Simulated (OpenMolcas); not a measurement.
## Ionisation energies of protactinium

* Program: OpenMolcas
* Basis: ANO-RCC-VTZP [9s8p6d4f2g1h]
* Scalar Hamiltonian: DKH2, point nucleus
* Spin-orbit coupling: state interaction with AMFI integrals over the reference wave functions, term energies averaged over their components

Active shells in each charge state: the valence f shell, with orbitals averaged over the low states. Where CASPT2's correlated closed shells are named, they are those of the first ion.

A. CASSCF
B. SS-CASPT2, IPEA 0.25 Eh, imaginary shift 0.1 Eh (closed shells correlated: 6s 6p)
C. SS-CASPT2, IPEA 0.25 Eh, imaginary shift 0.1 Eh (closed shells correlated: 5d 6s 6p)
D. SS-CASPT2, IPEA 0 Eh, imaginary shift 0.1 Eh (closed shells correlated: 6s 6p)

Energies in eV between the lowest computed levels, named as in B; reference values from the NIST Atomic Spectra Database with their kind.

| From | To | A | B | C | D | Spin-orbit share in B | Reference |
| --- | --- | --- | --- | --- | --- | --- | --- |
| Pa3+ 5f2 3H4 | Pa4+ 5f 2F* 5/2 | 29.349 | 30.706 | 30.938 | 30.847 | +0.283 | 30.900 (semi-empirical) |
| Pa4+ 5f 2F* 5/2 | Pa5+ 6p6 1S0 | 43.259 | 44.423 | 44.592 | 44.446 | +0.452 | 44.300 (theoretical) |

The lowest level within the active space need not be the ion's true ground level.

* marks odd parity.

Time and hardware: the OpenMolcas run behind this took 3.5 min (wall time) on one thread (processor not recorded).
